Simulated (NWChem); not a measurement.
```json
[
 {"": "A", "SMILES": "[I][Al]([I])[F]", "formula": "AlI2F", "geometry optimised at": "PBE-D3(BJ)/def2-SVP"},
 {"": "B", "SMILES": "[SH][Pb][I]", "formula": "PbHSI, singlet", "geometry optimised at": "PBE0/def2-SVP"},
 {"": "C", "SMILES": "OC[SiH](O)O", "formula": "CH6O3Si", "geometry optimised at": "PBE0/def2-SVP"},
 {"": "D", "SMILES": "[Si@@H](Cl)(O)F", "formula": "SiH2OClF", "geometry optimised at": "PBE0/def2-SVP"}
]
```

Task: Rank by dipole moment, lowest first, as NWChem gives it at B3PW91/def2-SVP; def2 core potentials past Kr. Flexible species stand in one conformer each, which need not be the lowest.

Result: A (0.91 D), D (1.20 D), C (1.81 D), B (4.52 D)
